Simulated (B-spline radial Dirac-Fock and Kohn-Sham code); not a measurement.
Method: ΔSCF Dirac-Fock with Breit, self-energy and vacuum polarisation, finite nucleus, configuration average. Computed with a radial atomic solver. Free neutral atoms.

Q: Order these X-ray lines by photon energy, lowest first.
A. Yb Lγ4
B. No Lβ1
C. Fm Lα1
D. Os Lγ5
E. Cf Lγ6
F. Bi Lβ2

A: A (10464.3 eV), D (11722.8 eV), F (12974.6 eV), C (16372.2 eV), B (23225.7 eV), E (24966.6 eV).
